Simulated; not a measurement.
A set of 12 reactions (hydrolysis), with CCSD(T)/CBS values in kJ/mol:

```csv
reaction,ΔE
`[SeH][SiH2][SeH]` + H₂O → `O[SiH2][SeH]` + H₂Se,-24.7
`BC1=CCO1` + H₂O → `OC1=CCO1` + BH₃,81.7
`[CH3][GeH]([F])[SiH3]` + H₂O → `[OH][GeH]([F])[SiH3]` + CH₄,-47.9
`C=C(F)[SiH2][SeH]` + H₂O → `C=C(F)[SiH2]O` + H₂Se,-23.2
`CB(C)F` + H₂O → `CB(O)F` + CH₄,-140.1
`[Cl][Ti]([Cl])([Cl])[I]` + H₂O → `[OH][Ti]([Cl])([Cl])[Cl]` + HI,22.5
`C=[C]([GeH3])Br` + H₂O → `[OH][GeH3]` + `C=CBr`,-20.4
`[CH3][AlH][SnH2][SiH3]` + H₂O → `[CH3][AlH][SnH2][OH]` + SiH₄,18.2
`C=C[SiH2]O[SiH2]F` + H₂O → `O[SiH2]O[SiH2]F` + `C=C`,-101.8
`[NH2][Al]([F])[Br]` + H₂O → `[NH2][Al]([OH])[Br]` + H–F,51.4
`[CH3][Ge]([NH2])([F])[Cl]` + H₂O → `[CH3][Ge]([OH])([F])[Cl]` + NH₃,-24.1
`CB[NH][AlH2]` + H₂O → `CBO` + `[NH2][AlH2]`,-24.5
```

Isolated molecules relaxed with PBE0-D4/def2-TZVP; ΔE leaves out vibrations. CBS: MP2 limit from def2 TZ/QZ plus the TZ coupled-cluster correction, frozen cores. This one scheme is used for every species. DFT in def2-TZVPP. B3LYP here is the variant with VWN-RPA as its local correlation; programs differ in this. Elements past krypton have def2 core potentials. For Br, Ge, I, Se, Sn, Ti outer-core shells are correlated without core-valence functions, which leaves a few kJ/mol of doubt a bond. Scalar relativity is left out up to krypton. One conformer a species, not always the lowest. Close contacts that the SMILES don't draw, and that count in the energies: H···Al 1.95 Å in `CB[NH][AlH2]`.

(1) Give the mean, mean absolute and largest difference (level minus CCSD(T)/CBS, kJ/mol) for: r2SCAN-D4, PBE0-D4, ωB97X-V, ωB97M-V, PBE, r2SCAN, B3LYP, HF/def2-TZVPP, MP2/def2-TZVPP, CCSD(T)/def2-TZVPP, MP2/def2-QZVPP, SCS-MP2/def2-QZVPP, HF/CBS(def2), CCSD/CBS(def2). (Best estimate.)

The largest T1 diagnostic in the set is 0.024, for `[OH][Ti]([Cl])([Cl])[Cl]` (customary mark 0.02).

CCSD(T)/CBS is a level of theory with its own doubt, and the functionals carry their triple-zeta basis error, so these figures describe this set and don't rank the functionals.

Results:

(1) The program gave:
| level | mean | mean absolute | largest |
| --- | --- | --- | --- |
| r2SCAN-D4 | -5.5 | 5.7 | -11.7 |
| PBE0-D4 | 0.2 | 4.6 | 10.6 |
| ωB97X-V | -9.3 | 9.4 | -29.4 |
| ωB97M-V | -7.3 | 7.3 | -23.5 |
| PBE | -2.2 | 4.2 | -11.9 |
| r2SCAN | -6.3 | 6.6 | -12.6 |
| B3LYP | -11.8 | 12.4 | -22.3 |
| HF/def2-TZVPP | -21.1 | 21.8 | -40.4 |
| MP2/def2-TZVPP | -0.8 | 4.1 | 19.5 |
| CCSD(T)/def2-TZVPP | -4.5 | 4.5 | -9.2 |
| MP2/def2-QZVPP | 1.8 | 3.3 | 25.5 |
| SCS-MP2/def2-QZVPP | -4.0 | 5.5 | -10.4 |
| HF/CBS(def2) | -21.1 | 22.1 | -38.3 |
| CCSD/CBS(def2) | -2.9 | 3.0 | -14.6 |

Wall times of runs on species here (2 to 13 atoms): PBE0-D4/def2-TZVPP single point (35 runs), 0.15 to 12 s each on 2 to 4 threads, plus one NVIDIA H100 GPU for one of the runs; wB97X-V/def2-TZVPP single point (35 runs), 0.4 to 16 s each on 2 to 4 threads, plus one NVIDIA H100 GPU for one of the runs; MP2/def2-QZVPP single point (23 runs), 6 to 45 s each on 2 to 4 threads, plus one NVIDIA H100 GPU for one of the runs; PBE0-D4/def2-TZVP vibrational analysis (30 runs), 0.8 s to 5 min each on 2 to 4 threads, plus one NVIDIA H100 GPU for 2 of the runs. They ran on various AMD EPYC, Arm Neoverse and Intel Xeon processors (where recorded). Some hosts and some GPUs were shared, and the program was a development build.
